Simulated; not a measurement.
System: Os, charge 0, multiplicity 5.

Property: ionisation energy (to the sextet state of charge +1; each state is the SCF solution reached for its spin), in eV. Valence correlation only, unless marked. UHF or UKS for open shells. Spin-orbit coupling is left out. The frozen core is the preceding noble-gas configuration, with the filled d and f shells of earlier blocks. In def2 rows, elements after Kr have scalar-relativistic effective core potentials. CBS(X,Y): correlation extrapolated as X^-3; Hartree-Fock from the larger set.

```tsv
level	program	ionisation energy (eV)
r2SCAN/def2-TZVPD	unnamed code	8.01
wB97M-V/def2-TZVPD	unnamed code	8.32
wB97X-V/def2-TZVPD	unnamed code	8.25
B2PLYP/def2-TZVPD	unnamed code	(withheld)
SCS-MP2/def2-TZVPPD	unnamed code	8.09
SCS-MP2/def2-QZVPPD	unnamed code	8.25
CCSD/def2-QZVPPD	unnamed code	8.00
CCSD(T)/CBS(def2-TZVPPD,def2-QZVPPD)	unnamed code	(withheld)
```

Question: Fill in the missing entries.

Answer: 
- B2PLYP/def2-TZVPD, ionisation energy (eV): 8.18
- CCSD(T)/CBS(def2-TZVPPD,def2-QZVPPD), ionisation energy (eV): 8.26

The program is a first-principles code.
